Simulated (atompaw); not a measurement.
u(r) = r·R(r): atom against pseudo-atom (Ac (Z = 89))

Columns: radius, all-electron u(r) and pseudo u(r) of the 5f shell (level -5.60 eV) of actinium in the configuration [Xe] 4f14 5d10 5f0 6s2 6p6 6d1 7s1 7p0; PBE, scalar-relativistic, PAW (atompaw) scheme, atompaw 4.2.0.5.

| r (bohr) | all-electron | pseudo |
| --- | --- | --- |
| 0.115 | -0.1419 | 0.0000 |
| 0.231 | -0.3331 | 0.0004 |
| 0.346 | -0.2519 | 0.0021 |
| 0.462 | -0.0254 | 0.0065 |
| 0.577 | 0.2141 | 0.0151 |
| 0.692 | 0.4136 | 0.0295 |
| 0.808 | 0.5603 | 0.0511 |
| 0.923 | 0.6559 | 0.0804 |
| 1.038 | 0.7119 | 0.1175 |
| 1.154 | 0.7389 | 0.1619 |
| 1.269 | 0.7453 | 0.2112 |
| 1.385 | 0.7378 | 0.2641 |
| 1.500 | 0.7209 | 0.3168 |
| 1.615 | 0.6980 | 0.3668 |
| 1.731 | 0.6708 | 0.4115 |
| 1.846 | 0.6415 | 0.4478 |
| 1.962 | 0.6109 | 0.4745 |
| 2.077 | 0.5801 | 0.4902 |
| 2.192 | 0.5497 | 0.4952 |
| 2.308 | 0.5198 | 0.4904 |
| 2.423 | 0.4911 | 0.4775 |
| 2.538 | 0.4637 | 0.4588 |
| 2.654 | 0.4374 | 0.4363 |
| 2.769 | 0.4126 | 0.4126 |
| 2.885 | 0.3891 | 0.3891 |
| 3.000 | 0.3671 | 0.3671 |

Question: How many radial nodes do the two functions have?

Answer: The all-electron 5f function has n − l − 1 = 1; the pseudo-wave has 0, since the states of the same l below it are removed with the core.

Question: Is the pseudo-wave norm-conserving?

Answer: No, it belongs to a PAW set: the norm inside the radius is not constrained, and the difference is carried by the augmentation charge.

Cost: the atompaw run behind this needed 10 s of wall time on one thread (processor not recorded).
